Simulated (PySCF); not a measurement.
The numbers are results of M06-2X/def2-TZVP // B3LYP-D3(BJ)/def2-SVP in PySCF, not measurements. Isolated molecules, 0 K electronic values unless said otherwise. One relaxed conformer stands for a flexible species; it need not be the lowest. Excitations are Tamm–Dancoff values on a coarser integration grid. The basis has no diffuse functions, so Rydberg states are missing or too high.

Reference species (SMILES): `Bc1ccccn1` (neutral, multiplicity 1).

```
Item                                           Value
-------------------------------------------  -------
brightest of the four lowest singlets (TDA)  5.20 eV
T1 excitation (TDA)                          3.35 eV
```

Changed species: `Bc1ccncc1`.

Q: What does the change do to the brightest of the four lowest singlets (TDA) and T1 excitation (TDA)?

A: the brightest of the four lowest singlets (TDA) drops by 0.38 eV, to 4.82 eV; the T1 excitation (TDA) rises by 0.18 eV, to 3.53 eV.
